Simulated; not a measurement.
A short molecular-dynamics run on `[CH3][Al-]([CH3])([F])[NH2+][SiH3]`.

```yaml
crystal:
  periodic: [false, false, false]
  atoms:
    - {symbol: C, position_ang: [-0.577299, -0.615572, 2.158375]}
    - {symbol: Al, position_ang: [0.750689, -0.341202, 0.737911]}
    - {symbol: C, position_ang: [0.905062, -1.624920, -0.742180]}
    - {symbol: F, position_ang: [2.213656, 0.344001, 1.225774]}
    - {symbol: N, position_ang: [0.073382, 1.409589, -0.146890]}
    - {symbol: Si, position_ang: [-0.858953, 1.233793, -1.656200]}
    - {symbol: H, position_ang: [-0.614931, 0.215735, 2.871217]}
    - {symbol: H, position_ang: [-0.354157, -1.513915, 2.743559]}
    - {symbol: H, position_ang: [-1.589094, -0.752724, 1.759062]}
    - {symbol: H, position_ang: [1.311600, -2.569247, -0.362611]}
    - {symbol: H, position_ang: [1.583646, -1.293226, -1.534583]}
    - {symbol: H, position_ang: [-0.053885, -1.874369, -1.209954]}
    - {symbol: H, position_ang: [-0.449456, 1.885098, 0.583893]}
    - {symbol: H, position_ang: [0.939282, 1.930533, -0.268479]}
    - {symbol: H, position_ang: [-1.446398, 2.542351, -2.039602]}
    - {symbol: H, position_ang: [0.082442, 0.767067, -2.693388]}
    - {symbol: H, position_ang: [-1.934687, 0.256706, -1.385805]}
basis:
  gaussian: {orbitals: def2-SVP}
hamiltonian: {xc: {name: BLYP}}
md: {timestep: 1 fs, n_steps: 20, ensemble: nvt_nose_hoover, temperature: 500, initial_velocities: maxwell_boltzmann, seed: 637}
```

```sh
$ dft run in.yaml --threads 4 --pin off --events-out ev --progress --plain --max-ram 11315MiB
```

| step | time (fs) | potential energy (eV) | kinetic (eV) | T (K) | conserved (eV) |
| --- | --- | --- | --- | --- | --- |
| 0 | 0.0 | -20926.2516 | 0.9695 | 500 | -20925.2822 |
| 1 | 1.0 | -20926.1968 | 0.9167 | 473 | -20925.2801 |
| 2 | 2.0 | -20926.0852 | 0.8103 | 418 | -20925.2749 |
| 3 | 3.0 | -20925.9948 | 0.7224 | 373 | -20925.2724 |
| 4 | 4.0 | -20925.9651 | 0.6911 | 356 | -20925.2741 |
| 5 | 5.0 | -20925.9732 | 0.6964 | 359 | -20925.2770 |
| 6 | 6.0 | -20925.9739 | 0.6956 | 359 | -20925.2786 |
| 7 | 7.0 | -20925.9382 | 0.6605 | 341 | -20925.2783 |
| 8 | 8.0 | -20925.8690 | 0.5939 | 306 | -20925.2758 |
| 9 | 9.0 | -20925.8031 | 0.5313 | 274 | -20925.2727 |
| 10 | 10.0 | -20925.7837 | 0.5121 | 264 | -20925.2728 |
| 11 | 11.0 | -20925.8101 | 0.5359 | 276 | -20925.2757 |
| 12 | 12.0 | -20925.8433 | 0.5685 | 293 | -20925.2768 |
| 13 | 13.0 | -20925.8675 | 0.5940 | 306 | -20925.2759 |
| 14 | 14.0 | -20925.8922 | 0.6180 | 319 | -20925.2770 |
| 15 | 15.0 | -20925.9028 | 0.6273 | 324 | -20925.2790 |
| 16 | 16.0 | -20925.8744 | 0.6002 | 310 | -20925.2783 |
| 17 | 17.0 | -20925.8199 | 0.5496 | 283 | -20925.2749 |
| 18 | 18.0 | -20925.7892 | 0.5219 | 269 | -20925.2726 |
| 19 | 19.0 | -20925.8163 | 0.5485 | 283 | -20925.2739 |
| 20 | 20.0 | -20925.8849 | 0.6152 | 317 | -20925.2765 |

Velocities are drawn at the set temperature; a run this short doesn't reach equilibrium.

Frames (Å, forces in eV/Å):

```xyz
17
time=0.0 fs
C    -0.577   -0.616    2.158    0.213    0.073   -0.238
Al    0.751   -0.341    0.738   -0.389   -0.402   -0.034
C     0.905   -1.625   -0.742   -0.023    0.218    0.225
F     2.214    0.344    1.226    0.733    0.320    0.241
N     0.073    1.410   -0.147    0.046   -0.328    0.086
Si   -0.859    1.234   -1.656   -0.312   -0.007   -0.541
H    -0.615    0.216    2.871   -0.026    0.412    0.368
H    -0.354   -1.514    2.744    0.108   -0.446    0.297
H    -1.589   -0.753    1.759   -0.511   -0.077   -0.165
H     1.312   -2.569   -0.363    0.199   -0.466    0.187
H     1.584   -1.293   -1.535    0.341    0.150   -0.397
H    -0.054   -1.874   -1.210   -0.450   -0.152   -0.242
H    -0.449    1.885    0.584   -0.303    0.329    0.493
H     0.939    1.931   -0.268    0.547    0.351   -0.033
H    -1.446    2.542   -2.040   -0.115    0.232   -0.085
H     0.082    0.767   -2.693    0.136   -0.061   -0.189
H    -1.935    0.257   -1.386   -0.194   -0.146    0.028
17
time=2.0 fs
C    -0.586   -0.608    2.157    1.214   -0.312    0.296
Al    0.751   -0.355    0.729   -0.469    0.123    0.533
C     0.901   -1.615   -0.726    1.023   -0.844   -1.260
F     2.206    0.354    1.226    0.658    0.178    0.200
N     0.088    1.406   -0.146    0.565    0.125    0.083
Si   -0.859    1.231   -1.657   -1.126    0.128    1.015
H    -0.602    0.187    2.899    0.139    0.766    0.505
H    -0.373   -1.514    2.758   -0.019   -0.235   -0.049
H    -1.594   -0.687    1.813   -1.441   -0.292   -0.591
H     1.414   -2.582   -0.412   -0.448    0.594   -0.103
H     1.561   -1.236   -1.574   -0.320   -0.144    0.590
H    -0.040   -1.908   -1.239   -0.099   -0.115    0.170
H    -0.438    1.903    0.581   -0.089    0.117    0.216
H     0.967    1.946   -0.282   -0.226   -0.155    0.092
H    -1.399    2.551   -1.954   -0.443    0.646   -0.303
H     0.001    0.796   -2.672    1.240   -0.578   -1.420
H    -1.926    0.233   -1.390   -0.160   -0.002    0.026
17
time=4.0 fs
C    -0.592   -0.601    2.156    0.228   -0.200    0.851
Al    0.750   -0.369    0.721   -0.474    0.653    1.060
C     0.899   -1.607   -0.713    1.274   -1.610   -2.412
F     2.200    0.365    1.226    0.540    0.018    0.149
N     0.104    1.403   -0.146    0.488    0.524    0.341
Si   -0.860    1.228   -1.656   -1.202    0.278    1.306
H    -0.583    0.186    2.943    0.225    0.265   -0.104
H    -0.393   -1.523    2.770   -0.175    0.101   -0.395
H    -1.649   -0.632    1.846   -0.295   -0.276   -0.257
H     1.500   -2.573   -0.464   -0.861    1.061   -0.098
H     1.528   -1.183   -1.592   -0.486   -0.249    0.970
H    -0.031   -1.946   -1.262    0.311    0.028    0.581
H    -0.430    1.924    0.586    0.282   -0.277   -0.298
H     0.988    1.956   -0.292   -0.578   -0.418    0.155
H    -1.367    2.583   -1.880   -0.495    0.477   -0.372
H    -0.036    0.805   -2.701    1.277   -0.555   -1.490
H    -1.924    0.209   -1.394   -0.060    0.177    0.014
17
time=6.0 fs
C    -0.597   -0.595    2.158   -1.004    0.230    1.144
Al    0.749   -0.382    0.715   -0.443    1.038    1.468
C     0.902   -1.605   -0.708    0.889   -1.609   -2.589
F     2.195    0.376    1.227    0.404   -0.137    0.095
N     0.122    1.401   -0.144   -0.090    0.173    0.233
Si   -0.864    1.226   -1.654   -0.408    0.394    0.220
H    -0.557    0.194    2.984    0.188   -0.280   -0.726
H    -0.419   -1.529    2.768   -0.221    0.178   -0.470
H    -1.715   -0.588    1.869    1.105   -0.258    0.091
H     1.554   -2.526   -0.519   -0.676    0.626    0.144
H     1.478   -1.139   -1.575   -0.166   -0.026    0.563
H    -0.010   -1.982   -1.264    0.269    0.071    0.668
H    -0.412    1.936    0.580    0.278   -0.355   -0.319
H     0.988    1.952   -0.296   -0.098   -0.181    0.062
H    -1.354    2.633   -1.819   -0.347   -0.145   -0.378
H    -0.027    0.794   -2.784    0.296   -0.012   -0.214
H    -1.923    0.192   -1.396    0.024    0.293    0.008
17
time=8.0 fs
C    -0.605   -0.588    2.163   -1.219    0.511    0.917
Al    0.747   -0.393    0.711   -0.411    1.217    1.739
C     0.907   -1.607   -0.711    0.061   -0.843   -1.771
F     2.190    0.386    1.228    0.274   -0.274    0.045
N     0.139    1.400   -0.142   -0.582   -0.661   -0.327
Si   -0.867    1.224   -1.651    0.299    0.641   -0.723
H    -0.523    0.193    2.998    0.117   -0.353   -0.787
H    -0.453   -1.529    2.748   -0.139   -0.063   -0.266
H    -1.741   -0.554    1.895    1.400   -0.222    0.109
H     1.584   -2.457   -0.569    0.179   -0.515    0.441
H     1.421   -1.095   -1.538    0.364    0.469   -0.379
H     0.020   -2.017   -1.241   -0.228   -0.078    0.384
H    -0.384    1.935    0.564   -0.109   -0.043    0.176
H     0.986    1.941   -0.299    0.645    0.222   -0.099
H    -1.355    2.677   -1.773   -0.194   -0.707   -0.392
H    -0.006    0.782   -2.876   -0.489    0.407    0.913
H    -1.922    0.186   -1.399    0.032    0.291    0.021
17
time=10.0 fs
C    -0.617   -0.580    2.172   -0.335    0.284    0.282
Al    0.745   -0.403    0.709   -0.380    1.246    1.896
C     0.913   -1.612   -0.720   -0.202   -0.062   -1.020
F     2.186    0.396    1.229    0.166   -0.392    0.008
N     0.155    1.397   -0.140   -0.332   -0.864   -0.875
Si   -0.870    1.223   -1.649    0.683    0.896   -1.064
H    -0.485    0.180    2.984    0.114    0.053   -0.239
H    -0.492   -1.532    2.719    0.004   -0.354    0.011
H    -1.717   -0.527    1.924    0.471   -0.093   -0.156
H     1.621   -2.406   -0.602    0.847   -1.148    0.504
H     1.377   -1.035   -1.514    0.460    0.586   -0.816
H     0.041   -2.055   -1.203   -0.696   -0.271   -0.002
H    -0.360    1.932    0.554   -0.357    0.211    0.517
H     1.006    1.937   -0.304    0.501    0.106   -0.082
H    -1.363    2.695   -1.743   -0.126   -0.924   -0.411
H    -0.002    0.785   -2.935   -0.780    0.547    1.393
H    -1.920    0.190   -1.401   -0.039    0.180    0.053
17
time=12.0 fs
C    -0.629   -0.570    2.181    1.257   -0.501   -0.206
Al    0.742   -0.411    0.710   -0.330    1.206    1.919
C     0.918   -1.618   -0.733    0.666   -0.136   -1.126
F     2.183    0.405    1.230    0.080   -0.492   -0.008
N     0.170    1.392   -0.141   -0.001   -0.190   -0.807
Si   -0.873    1.223   -1.649    0.795    0.971   -0.908
H    -0.442    0.169    2.961    0.177    0.539    0.477
H    -0.531   -1.547    2.689    0.112   -0.276    0.121
H    -1.676   -0.505    1.947   -1.208    0.144   -0.548
H     1.686   -2.395   -0.617    0.208   -0.309    0.230
H     1.350   -0.954   -1.519   -0.009   -0.182   -0.267
H     0.037   -2.102   -1.165   -0.450   -0.158   -0.098
H    -0.348    1.936    0.562   -0.046   -0.032    0.140
H     1.043    1.937   -0.313   -0.276   -0.343    0.088
H    -1.376    2.678   -1.727   -0.159   -0.743   -0.415
H    -0.027    0.808   -2.942   -0.685    0.476    1.315
H    -1.920    0.202   -1.400   -0.131    0.027    0.095
17
time=14.0 fs
C    -0.638   -0.563    2.190    1.521   -0.912   -0.272
Al    0.739   -0.417    0.713   -0.242    1.102    1.758
C     0.925   -1.624   -0.749    1.172   -0.465   -1.260
F     2.180    0.413    1.231    0.015   -0.569   -0.006
N     0.185    1.386   -0.144   -0.239    0.286   -0.489
Si   -0.874    1.225   -1.650    0.539    0.794   -0.164
H    -0.392    0.177    2.955    0.059    0.376    0.531
H    -0.567   -1.572    2.664    0.137    0.146    0.092
H    -1.678   -0.476    1.950   -1.331    0.301   -0.516
H     1.759   -2.396   -0.623   -0.722    0.619   -0.088
H     1.322   -0.880   -1.534   -0.361   -1.028    0.255
H     0.017   -2.155   -1.130    0.303    0.241    0.003
H    -0.338    1.939    0.575    0.337   -0.354   -0.352
H     1.072    1.924   -0.318   -0.553   -0.460    0.162
H    -1.395    2.634   -1.728   -0.294   -0.195   -0.390
H    -0.078    0.849   -2.900   -0.186    0.199    0.613
H    -1.924    0.214   -1.396   -0.156   -0.083    0.124
17
time=16.0 fs
C    -0.642   -0.558    2.198    0.252   -0.469   -0.237
Al    0.735   -0.421    0.719   -0.125    0.921    1.436
C     0.936   -1.632   -0.769    0.873   -0.428   -0.792
F     2.176    0.420    1.231   -0.032   -0.615    0.008
N     0.199    1.381   -0.149   -0.861   -0.022   -0.504
Si   -0.875    1.228   -1.651   -0.190    0.537    1.257
H    -0.341    0.198    2.967   -0.302   -0.303    0.005
H    -0.597   -1.591    2.643    0.107    0.472    0.102
H    -1.726   -0.437    1.934    0.344    0.209   -0.011
H     1.807   -2.376   -0.632   -0.944    0.761   -0.249
H     1.282   -0.844   -1.540   -0.343   -1.265    0.219
H     0.008   -2.199   -1.095    0.757    0.497   -0.005
H    -0.316    1.929    0.576    0.302   -0.284   -0.306
H     1.081    1.894   -0.317   -0.031   -0.124    0.059
H    -1.426    2.582   -1.744   -0.473    0.486   -0.330
H    -0.134    0.897   -2.836    0.731   -0.268   -0.775
H    -1.934    0.224   -1.388   -0.066   -0.105    0.122
17
time=18.0 fs
C    -0.646   -0.554    2.205   -0.500    0.172   -0.336
Al    0.731   -0.425    0.728    0.006    0.681    1.038
C     0.950   -1.640   -0.791    0.035    0.016    0.227
F     2.173    0.425    1.232   -0.063   -0.629    0.029
N     0.211    1.375   -0.155   -1.241   -0.658   -0.935
Si   -0.876    1.231   -1.650   -0.891    0.439    2.302
H    -0.301    0.209    2.981   -0.577   -0.714   -0.335
H    -0.623   -1.594    2.625    0.065    0.412    0.212
H    -1.763   -0.390    1.918    1.405    0.037    0.347
H     1.820   -2.328   -0.650   -0.262    0.136   -0.207
H     1.229   -0.854   -1.540   -0.058   -0.731   -0.376
H     0.027   -2.225   -1.061    0.556    0.350   -0.154
H    -0.283    1.909    0.567   -0.090    0.143    0.234
H     1.089    1.860   -0.315    0.614    0.238   -0.088
H    -1.475    2.549   -1.772   -0.495    0.774   -0.234
H    -0.164    0.935   -2.801    1.395   -0.594   -1.810
H    -1.947    0.230   -1.374    0.099   -0.072    0.088
17
time=20.0 fs
C    -0.651   -0.550    2.211   -0.337    0.447   -0.616
Al    0.727   -0.427    0.737    0.148    0.436    0.623
C     0.964   -1.649   -0.813   -0.804    0.699    1.357
F     2.169    0.430    1.233   -0.077   -0.616    0.058
N     0.219    1.368   -0.163   -0.841   -0.558   -1.191
Si   -0.878    1.235   -1.646   -0.745    0.483    1.439
H    -0.283    0.193    2.982   -0.535   -0.541   -0.175
H    -0.647   -1.581    2.616    0.019    0.041    0.346
H    -1.749   -0.341    1.914    1.220   -0.039    0.352
H     1.825   -2.275   -0.676    0.899   -0.770   -0.042
H     1.174   -0.892   -1.555    0.239    0.185   -1.167
H     0.065   -2.239   -1.032   -0.156   -0.177   -0.330
H    -0.254    1.894    0.566   -0.272    0.374    0.495
H     1.119    1.834   -0.315    0.303    0.082   -0.068
H    -1.541    2.543   -1.809   -0.202    0.417   -0.092
H    -0.143    0.952   -2.830    0.889   -0.417   -1.028
H    -1.955    0.233   -1.358    0.250   -0.046    0.037
```

Run time 17 s (4 threads of an AMD EPYC 9R45 on a shared host); peak host memory 0.79 GiB.
